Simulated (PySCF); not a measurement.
**Polarisability and C₆ of Po³⁺ (polonium, charge +3)**

[Xe] 4f14 5d10 6s2 6p1, 2P determinant. Calculation: PySCF 2.14, in def2-QZVPPD with the def2 core potential (60 electrons) (8s7p5d4f1g, 91 functions); a scalar-relativistic core potential. Coupled (time-dependent) response in atomic units; α is the mean over directions.

```json
{"method": "UHF", "mean α (bohr³)": "11.63", "α xx, yy, zz": "11.46, 11.97, 11.46", "C₆ (like pair)": "76.43", "S(−4)": "30.74"}
{"method": "PBE", "mean α (bohr³)": "10.92", "α xx, yy, zz": "10.54, 11.68, 10.54", "C₆ (like pair)": "71.26", "S(−4)": "26.70"}
{"method": "PBE0", "mean α (bohr³)": "11.03", "α xx, yy, zz": "10.72, 11.66, 10.72", "C₆ (like pair)": "72.08", "S(−4)": "27.15"}
```

S(−4) is the Cauchy moment in α(ω) = α(0) + S(−4) ω² + …

Spin-orbit coupling is absent.

α(iu) at UHF:

| u (hartree) | α(iu) (bohr³) |
| --- | --- |
| 0 | 11.63 |
| 0.0500 | 11.56 |
| 0.100 | 11.33 |
| 0.200 | 10.55 |
| 0.300 | 9.498 |
| 0.500 | 7.399 |
| 0.750 | 5.472 |
| 1.00 | 4.240 |
| 1.50 | 2.855 |
| 2.00 | 2.102 |
| 3.00 | 1.291 |
| 5.00 | 0.6198 |

For an ion, C₆ is the dispersion term alone; charge-induced terms of lower order in 1/R come first.

The components differ because the open shell of this determinant is not spherical; for a pure term their mean is the scalar polarisability.

Energies and moments cover only the electrons outside the core potential. Spin-orbit coupling, absent here, splits the open shell strongly.
